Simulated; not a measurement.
Results of a calculation; reference values are marked as such.
Hg3+, configuration [Kr] 4d10 4f14 5s2 5p5 5d9 6s1 (not the ground configuration). Level of theory: Dirac Kohn-Sham, PBEsol, spin-unpolarised, spherical densities, point nucleus; open shells fill j = l - 1/2 first (a radial shooting solver on a logarithmic mesh with Libxc functionals).

Spin-orbit splittings of the eigenvalues, e(l+1/2) - e(l-1/2), with zeta = 2 splitting/(2l+1) and mean radii in bohr:

shell  occ.  splitting (eV)  zeta (eV)  <r> j=l-1/2  <r> j=l+1/2
2p        6            1947       1298      0.05693      0.06560
3p        6           431.3      287.5       0.1705       0.1864
3d       10           92.41      36.97       0.1621       0.1670
4p        6           104.2      69.50       0.4011       0.4354
4d       10           19.44      7.775       0.4424       0.4536
4f       14           4.204      1.201       0.4782       0.4849
5p        5           18.89      12.60       0.9610        1.052
5d        9           2.224     0.8898        1.324        1.365
6p        0           2.537      1.692        2.497        2.711
6d        0          0.2683     0.1073        3.796        3.868

The calculation behind this took 0.27 s of wall time on one thread of Arm Neoverse N1. The host was shared with other jobs, which can slow a run.
